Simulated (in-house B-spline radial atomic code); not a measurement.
Spin-orbit splittings of orbital energies (j = l + 1/2 less j = l - 1/2) and ratios of mean radii (lower j over upper j) along the 88-electron series, configuration [Xe] 4f14 5d10 5f8 6s2. Computed with a radial B-spline atomic code at the basis-set limit: Dirac-Hartree-Fock, average of the configuration, finite nuclei.

For ions that NIST doesn't list, the configuration is carried over from the isoelectronic series.

| ion | Z | splitting of 5d (eV) | radius ratio of 5d | splitting of 4f (eV) | radius ratio of 4f | splitting of 4d (eV) | radius ratio of 4d |
| --- | --- | --- | --- | --- | --- | --- | --- |
| Lr15+ | 103 | 18.868 | 0.9657 | 22.25 | 0.98223 | 79.75 | 0.96397 |
| Rf16+ | 104 | ? | ? | ? | ? | ? | ? |
| Db17+ | 105 | 21.63 | 0.96525 | 24.898 | 0.98163 | 88.275 | 0.96272 |
| Sg18+ | 106 | 23.116 | 0.96499 | 26.306 | 0.98132 | 92.795 | 0.96208 |
| Bh19+ | 107 | ? | ? | ? | ? | ? | ? |
| Hs20+ | 108 | ? | ? | ? | ? | ? | ? |
| Mt21+ | 109 | 28.017 | 0.9641 | 30.888 | 0.98037 | 107.45 | 0.96012 |
| Ds22+ | 110 | 29.805 | 0.96377 | 32.54 | 0.98004 | 112.71 | 0.95945 |
| Rg23+ | 111 | 31.674 | 0.96342 | 34.255 | 0.97971 | 118.17 | 0.95877 |
| Cn24+ | 112 | 33.626 | 0.96305 | 36.037 | 0.97938 | 123.84 | 0.95808 |
| Fl26+ | 114 | 37.786 | 0.96228 | 39.805 | 0.9787 | 135.8 | 0.95669 |
| Mc27+ | 115 | 39.999 | 0.96187 | 41.795 | 0.97835 | 142.11 | 0.95598 |
| Lv28+ | 116 | 42.304 | 0.96145 | 43.857 | 0.978 | 148.64 | 0.95526 |
| Ts29+ | 117 | 44.702 | 0.96102 | 45.993 | 0.97764 | 155.41 | 0.95454 |
| Og30+ | 118 | 47.197 | 0.96058 | 48.205 | 0.97728 | 162.41 | 0.95381 |

**Question.** Fill in the row of Rf16+.

**Answer.** splitting of 5d (eV): 20.215; radius ratio of 5d: 0.96549; splitting of 4f (eV): 23.546; radius ratio of 4f: 0.98193; splitting of 4d (eV): 83.928; radius ratio of 4d: 0.96335.

**Question.** Fill in the row of Bh19+.

**Answer.** splitting of 5d (eV): 24.675; radius ratio of 5d: 0.96471; splitting of 4f (eV): 27.773; radius ratio of 4f: 0.98101; splitting of 4d (eV): 97.494; radius ratio of 4d: 0.96143.

**Question.** Fill in the row of Hs20+.

**Answer.** splitting of 5d (eV): 26.308; radius ratio of 5d: 0.96441; splitting of 4f (eV): 29.3; radius ratio of 4f: 0.98069; splitting of 4d (eV): 102.38; radius ratio of 4d: 0.96078.

**Question.** With what power of Z does the column «splitting of 5d (eV)» change over this range?

**Answer.** A fit of the logarithm of its size against log Z from Z = 103 to 118 has slope 6.74. An unscreened hydrogenic electron would give 4 at low Z; screening makes the apparent power larger near the neutral end, and relativity raises it again at high Z.

Run times: 15 timed runs behind this took 1.1 to 3.4 s of wall time each (median 1.5 s), on one thread (processor not recorded).
